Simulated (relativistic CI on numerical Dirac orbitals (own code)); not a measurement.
**Level scheme of Ds¹⁰⁶⁺**

Calculated at this level of theory: Dirac-Coulomb-Breit CI, KLI orbitals optimised for each configuration, a model potential for QED, unscaled Slater integrals (own radial code, finite nucleus).

Configuration list (outside the closed core 1s2): 2s², 2s2p, 2p², 2p3s, 2p3p, 2s3s, 2s3p, 2s3d, 2s4s, 2s4p, 2s4d, 2s4f, 2s5s, 2s5p, 3s², 2s5d, 2s5f, 2s5g, 3s3p, 3p². Levels of other configurations are missing.

```tsv
No.	Configuration	Term	J	E (10³ cm⁻¹)	%	Next component (%)	Lifetime (s)
1	2s²	¹S	0	0	98	1 2p² ³P	
2	2s2p	³P°	0	2461	100		
3	2s2p	³P°	1	2776	68	32 ¹P°	1.30e-10
4	2p²	³P	0	7033	66	32 ¹S	6.84e-12
5	2s2p	³P°	2	86603	100		2.17e-13
6	2s2p	¹P°	1	87930	68	32 ³P°	9.91e-16
7	2p²	³P	1	90351	100		1.31e-15
8	2p²	¹D	2	90426	66	34 ³P	1.35e-15
9	2p²	³P	2	174944	66	34 ¹D	6.67e-16
10	2p²	¹S	0	175926	67	33 ³P	6.38e-16
11	2s3s	³S	1	242253	100		3.69e-16
12	2s3s	¹S	0	242893	99	1 2p3p ³P	4.41e-16
13	2s3p	³P°	1	243311	66	33 ¹P°	2.78e-16
14	2s3p	³P°	0	243395	100		2.71e-14
15	2p3s	³P°	0	245200	100		4.70e-16
16	2p3s	³P°	1	245224	66	33 ¹P°	4.02e-16
17	2p3p	³D	1	245646	74	22 ¹P	1.81e-16
18	2p3p	³P	0	246728	66	33 ¹S	1.74e-16
19	2s3p	³P°	2	268376	100		5.97e-15
20	2s3p	¹P°	1	268495	67	33 ³P°	4.62e-16
21	2s3d	³D	1	268766	100		9.48e-17
22	2s3d	³D	2	268772	62	38 ¹D	8.99e-17
23	2p3p	³D	2	271086	50	33 ¹D	7.39e-16
24	2p3p	³P	1	271115	50	30 ³S	6.31e-16
25	2s3d	³D	3	274035	100		1.19e-16
26	2s3d	¹D	2	274240	62	38 ³D	1.16e-16
27	2s4s	³S	1	322725	100		5.84e-16
28	2s4s	¹S	0	322951	100		6.24e-16
29	2s4p	³P°	1	323125	67	33 ¹P°	4.35e-16
30	2s4p	³P°	0	323151	100		1.14e-15
31	2p3s	³P°	2	330182	100		4.28e-16
32	2p3s	¹P°	1	330311	66	33 ³P°	2.67e-16
33	2p3p	³D	2	331029	49	33 ¹D	1.61e-16
34	2p3p	³P	1	331055	50	29 ³S	1.63e-16
35	2s4p	³P°	2	333461	100		4.06e-15
36	2s4p	¹P°	1	333514	66	33 ³P°	7.15e-16
37	2s4d	³D	1	333610	100		2.12e-16
38	2s4d	³D	2	333617	62	38 ¹D	2.11e-16
39	2s4d	³D	3	335868	100		2.70e-16
40	2s4d	¹D	2	335946	62	38 ³D	2.63e-16
41	2s4f	³F°	3	335948	57	43 ¹F°	4.90e-16
42	2s4f	³F°	2	335966	100		4.90e-16
43	2s4f	³F°	4	336997	100		5.29e-16
44	2s4f	¹F°	3	337019	57	43 ³F°	5.30e-16
45	2p3p	³D	3	355910	100		4.18e-16
```

Energies count from the lowest computed level; ° marks odd parity; lifetimes are radiative, by E1, M1, E2, M2 decay to levels of this space only; some are left blank where a channel outside the calculation adds to the decay or the decay crosses a small, uncertain gap.

The mean weight of the leading LS term, summed over parents, in these 45 levels is 80 %, and that of the leading jj configuration (from the same eigenvectors) 100 %, so jj coupling describes them better and the LS labels are nominal.

At this charge energies of transitions that change n are usually good to better than 1 %, and those within a shell (Δn = 0) to a few per cent.

LS names give the leading component of a level, which can be under half, so a name can repeat, a term be missing and a line seem to break the LS rules.

Time and hardware: the calculation behind this took 1.4 s of wall time on one thread (processor not recorded).
